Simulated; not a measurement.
Consider the ligand exchange at the Si–O bond: `CO[SiH2]OC` + H₂S → `CO[SiH2]S` + CH₃OH.

Computed with an electronic-structure code on PBE0-D4/def2-TZVP structures; ΔE is electronic, products minus reactants. CCSD(T)/CBS is the MP2 limit (def2-TZVPP, def2-QZVPP) plus CCSD(T) − MP2 in def2-TZVPP, frozen cores. This one scheme is used for every species. DFT in def2-TZVPP. Each species was taken in one conformer, which may not be the lowest.

`CO[SiH2]OC`:

```xyz
13

C     0.985   -0.202    1.885
O    -0.218   -0.575    1.254
Si   -1.062    0.417    0.263
O    -0.280    0.770   -1.130
C    -0.001   -0.185   -2.129
H     0.916    0.797    2.331
H     1.195   -0.921    2.679
H     1.821   -0.208    1.179
H    -2.315   -0.324   -0.021
H    -1.276    1.734    0.909
H     0.277    0.343   -3.043
H    -0.873   -0.814   -2.342
H     0.830   -0.835   -1.834
```

H₂S:

```xyz
3

S     0.240   -0.563   -0.094
H     0.366    0.616   -0.720
H    -0.606   -0.053    0.813
```

`CO[SiH2]S`:

```xyz
10

C     0.639    0.233   -1.534
O     0.725    0.072   -0.135
Si   -0.584    0.166    0.847
S    -0.055   -0.434    2.809
H     1.600   -0.044   -1.968
H    -0.137   -0.408   -1.968
H     0.423    1.273   -1.802
H    -1.660   -0.695    0.287
H    -1.073    1.561    0.988
H     0.122   -1.724    2.477
```

CH₃OH:

```xyz
6

C    -0.006    0.347   -0.080
O    -0.095   -0.796    0.739
H    -0.185    1.213    0.558
H    -0.759    0.350   -0.878
H     0.987    0.459   -0.535
H     0.058   -1.572    0.197
```

```tsv
level	ΔE (kJ/mol)
LDA (SPW92)	45.3
B2PLYP	53.7
SCS-MP2/def2-TZVPP	55.9
CCSD(T)/def2-TZVPP	54.2
```

(1) What does CCSD(T)/CBS give? (Best estimate.)

(2) What do rigid-rotor, harmonic-oscillator terms from PBE0-D4/def2-TZVP frequencies (298.15 K, 1 bar) make of the CCSD(T)/CBS value? (An estimate is asked.)

Largest T1 diagnostic among the species: 0.011.

## Answers

(1) The program gave: +50.8 kJ/mol. The listed levels differ from it by -5.5, 2.9, 5.1, 3.4 kJ/mol.

(2) The program gave: ΔZPE = +7.5 kJ/mol, ΔH = +56.9 kJ/mol, ΔS = 14 J/(mol·K), ΔG = +52.7 kJ/mol.

Leaving LDA and LC-ωPBE aside and taking each functional with its dispersion term where it has one, the values, not all of them listed here, spread over 20.3 kJ/mol, from revPBE-D4 to CAM-B3LYP-D4. LDA lies +7.6 kJ/mol from PBE without D4. From BLYP to BHLYP (50 % exact exchange), in def2-TZVPP and without D4, ΔE moves by +6.8 kJ/mol. In def2-TZVPP, CCSD(T) changes the Hartree–Fock value by −7.8 kJ/mol (the triples alone add −1.7 kJ/mol) and MP2 changes it by −9.8 kJ/mol.

CCSD(T)/CBS has its own doubt, a few kJ/mol and more with outer-core shells, so smaller differences from it don't rank the levels.

Wall-clock times of runs on species here (3 to 13 atoms): revPBE-D4/def2-TZVPP single point (4 runs), 0.15 to 3 s each on 2 to 4 threads; PBE0-D4/def2-TZVPP single point (4 runs), 0.25 to 3.6 s each on 2 to 4 threads; LC-wPBE/def2-TZVPP single point (2 runs), 3.1 to 3.4 s each on 2 to 4 threads; CCSD(T)/def2-TZVPP single point (4 runs), 0.3 s to 2.5 min each on 2 to 4 threads, plus one NVIDIA H100 GPU for one of the runs; CCSD(T)/def2-QZVPP single point (3 runs), 8 to 87 s each on 2 threads, plus one NVIDIA H100 GPU for one of the runs; PBE0-D4/def2-TZVP vibrational analysis (4 runs), 2.9 s to 3.4 min each on 2 to 4 threads, plus one NVIDIA H100 GPU for one of the runs. They ran on AMD EPYC 7R13 or Intel Xeon Platinum 8259CL (where recorded). Some hosts and some GPUs were shared, so the times are rough. The program was a development build.
